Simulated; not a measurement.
Xe2+, 52 electrons, occupied as [Kr] 4d10 5s2 5p4 (the NIST ground configuration).

Method: scalar-relativistic Kohn-Sham, MS2 meta-GGA, spin-polarised, spherical densities, finite nucleus; open shells are filled with parallel spins first (spin-orbit coupling, left out, can overturn this in heavy ions); meta-GGA in the generalised Kohn-Sham scheme; Fermi nuclear charge, rms radius 4.7859 fm; computed with a radial shooting solver on a logarithmic mesh with Libxc functionals.

Energy parts (hartree):
part                        energy
total                  -7445.68055
kinetic                 7829.92137
electron-nucleus      -17980.98384
Hartree                 2891.00869
exchange-correlation    -185.62676

Orbitals (lengths in bohr, moments of r in powers of bohr):
orbital  occ.  eigenvalue (hartree)      <r^4>      <r>
1s up       1             -1265.173  2.432e-06  0.02665
1s down     1             -1265.169  2.432e-06  0.02665
2s up       1             -197.8274  0.0004112   0.1145
2s down     1             -197.8267  0.0004111   0.1145
2p up       3             -177.3991  0.0002988   0.1003
2p down     3             -177.3966  0.0002988   0.1003
3s up       1             -41.28210    0.01731   0.3056
3s down     1             -41.28002    0.01731   0.3056
3p up       3             -34.64148    0.01825   0.3040
3p down     3             -34.63844    0.01825   0.3040
3d up       5             -24.86028    0.01586   0.2810
3d down     5             -24.85680    0.01585   0.2810
4s up       1              -8.16342     0.4890   0.7161
4s down     1              -8.15936     0.4893   0.7166
4p up       3              -6.05338     0.6658   0.7638
4p down     3              -6.04977     0.6634   0.7638
4d up       5              -2.98164      1.355   0.8750
4d down     5              -2.97406      1.319   0.8725
5s up       1              -1.48980      19.56    1.809
5s down     1              -1.40583      19.30    1.795
5p up       3              -1.02065      35.36    2.079
5p down     1              -0.94157      37.97    2.102
5d up       0              -0.42857      187.1    3.045
5d down     0              -0.39613      225.0    3.192
6s up       0              -0.39818      619.4    4.345
6s down     0              -0.39469      604.0    4.300

The highest occupied level is 5p down at -25.621 eV. Summed over all electrons, <r^2> = 42.79 bohr^2, which gives a Langevin (diamagnetic) susceptibility term of -33.9 x 10^-6 cm^3/mol. For comparison, the ionisation energy in NIST's Atomic Spectra Database is 31.05 eV (semi-empirical). In exact Kohn-Sham theory the highest level is minus the ionisation energy, but local and semilocal functionals leave it too shallow, through self-interaction and a potential that decays too fast; potentials with the right tail come closer. Spin moment in Bohr magnetons: 2. The electron density at the nucleus is 2.806e+05 e/bohr^3 (large components only). The spin density at the nucleus is -1.924 e/bohr^3 (1s -0.283, 2s 0.117, 3s 0.416, 4s 1.538, 5s -3.712). The density falls to 0.001 e/bohr^3 at r = 3.85 bohr.

Cost: the calculation behind this needed 0.2 s (wall time) on one thread (processor not recorded).
